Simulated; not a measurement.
The scandium ion Sc4+, 17 electrons, occupied as [He] 2s2 2p5 3s2 3p6 (not the ground configuration).

Calculated with a radial shooting solver on a logarithmic mesh with Libxc functionals: non-relativistic Kohn-Sham, exchange-only LDA, spin-polarised, spherical densities, point nucleus; open shells are filled with parallel spins first.

Energy parts (eV):
total: -20112.056
kinetic: 20112.056
electron-nucleus: -46597.350
Hartree: 7259.845
exchange: -886.606

Orbitals (lengths in bohr, moments of r in powers of bohr; <r^-3> diverges for s and p1/2):
orbital,occ.,eigenvalue (eV),<r^2>,<r^-3>,<r>,<r^4>
1s up,1,-4467.201,0.007296,-,0.07373,0.0001362
1s down,1,-4463.719,0.007287,-,0.07369,0.0001359
2s up,1,-554.7946,0.1373,-,0.3410,0.03290
2s down,1,-549.5458,0.1381,-,0.3420,0.03335
2p up,3,-478.2938,0.1117,228.3,0.3014,0.02541
2p down,2,-472.2083,0.1127,226.9,0.3026,0.02593
3s up,1,-108.0416,1.163,-,1.007,2.119
3s down,1,-107.4508,1.172,-,1.011,2.153
3p up,3,-86.5835,1.273,30.99,1.045,2.679
3p down,3,-85.9818,1.288,30.68,1.051,2.739
3d up,0,-52.7641,1.527,3.191,1.122,4.580
3d down,0,-52.2636,1.560,3.079,1.135,4.763
4s up,0,-35.3196,6.740,-,2.448,65.45
4s down,0,-35.2398,6.772,-,2.454,66.07
4p up,0,-29.4585,8.131,5.965,2.682,96.63
4p down,0,-29.3735,8.183,5.947,2.690,97.81
4f up,0,-14.8898,16.69,0.04814,3.836,435.6
4f down,0,-14.9088,16.64,0.04835,3.829,432.8

The highest occupied level is 3p down at -85.982 eV. Summed over all electrons, <r^2> = 10.87 bohr^2, which gives a Langevin (diamagnetic) susceptibility term of -8.61 x 10^-6 cm^3/mol. The density falls to 0.001 e/bohr^3 at r = 2.56 bohr. Virial ratio -V/T = 2.00000. Spin moment in Bohr magnetons: 1. The spin density at the nucleus is -0.313 e/bohr^3 (1s -2.479, 2s 1.809, 3s 0.357), a Fermi contact field of -16.4 T.

Timing: the run behind this took 0.13 s on one thread (processor not recorded).
